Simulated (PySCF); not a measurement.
# Two-component Hartree-Fock for U⁵¹⁺ (uranium, charge +51)

Start: [Kr] 4d5; 4d3/2 filled at m_j = -3/2, -1/2, +1/2, +3/2; 4d5/2 filled at m_j = +5/2. Calculated with PySCF 2.14 in an even-tempered Gaussian basis (16 s from 7.7 bohr⁻², ratio 2.8; 14 p from 10 bohr⁻², ratio 2.8; 9 d from 10 bohr⁻², ratio 2.8; 3 f from 39 bohr⁻², ratio 3): generalised Hartree-Fock with the X2C-1e Hamiltonian and a Gaussian nucleus; one run each with spin-orbit coupling (SO) switched off, then screened by Boettger's factors.

| spinor shell | electrons | ε, spin-free (eV) | ε, screened SO (eV) | weight of nominal j (screened SO) | rms radius, screened SO (bohr) |
| --- | --- | --- | --- | --- | --- |
| 1s1/2 | 2 | -118954.1 | -118870.5 | 1.000 | 0.0153 |
| 2s1/2 | 2 | -24547.4 | -24518.2 | 1.000 | 0.0619 |
| 2p1/2 | 2 | -20895.9 | -23720.3 | 1.000 | 0.0518 |
| 2p3/2 | 4 | -20895.9 | -19883.6 | 1.000 | 0.0614 |
| 3s1/2 | 2 | -8164.5 | -8153.1 | 1.000 | 0.156 |
| 3p1/2 | 2 | -7127.0 | -7796.2 | 1.000 | 0.148 |
| 3p3/2 | 4 | -7127.0 | -6876.3 | 1.000 | 0.167 |
| 3d3/2 | 4 | -6221.5 | -6332.4 | 1.000 | 0.144 |
| 4s1/2 | 2 | -3691.6 | -3687.0 | 1.000 | 0.326 |
| 4p1/2 | 2 | -3311.5 | -3539.9 | 1.000 | 0.322 |
| 4p3/2 | 4 | -3311.5 | -3223.6 | 1.000 | 0.354 |
| 4d3/2 | 4 | -2977.2 | -3002.2 | 0.998 | 0.334 |
| 4d5/2 | 1 | -2977.2 | -2939.8 | 1.000 | 0.343 |

(1) Where does 3d5/2 lie, and what is the 3d spin-orbit splitting (screened SO)?

```json
{"quantity": "E (hartree)", "spin-free": "-26066.16019", "screened SO": "-26154.39458"}
{"quantity": "M_J", "spin-free": "5/2", "screened SO": "5/2"}
{"quantity": "⟨J²⟩", "spin-free": "8.750", "screened SO": "8.752"}
{"quantity": "⟨L²⟩", "spin-free": "0.000", "screened SO": "7.080"}
{"quantity": "⟨S²⟩", "spin-free": "8.750", "screened SO": "2.783"}
```

Each row is a mean over spinors that exchange with the open shell spreads.

Breit and QED terms are absent; they matter most for the inner s and p1/2 levels.

Densities and radii are taken from the X2C orbitals without a picture-change correction, which distorts them close to the nucleus.

Without spin-orbit coupling the j labels of p, d and f shells carry no meaning; the spin-free column gives the mean over the occupied spinors of each nl shell.

## Answers

(1) At -6137.3 eV, 195.06 eV above 3d3/2.

Cost: of two timed runs behind this, the shorter took 9.1 s of wall time and the longer 26 s, on one thread of Arm Neoverse N1. The hosts were shared with other jobs. Work shared with other runs, such as the integrals, isn't counted.
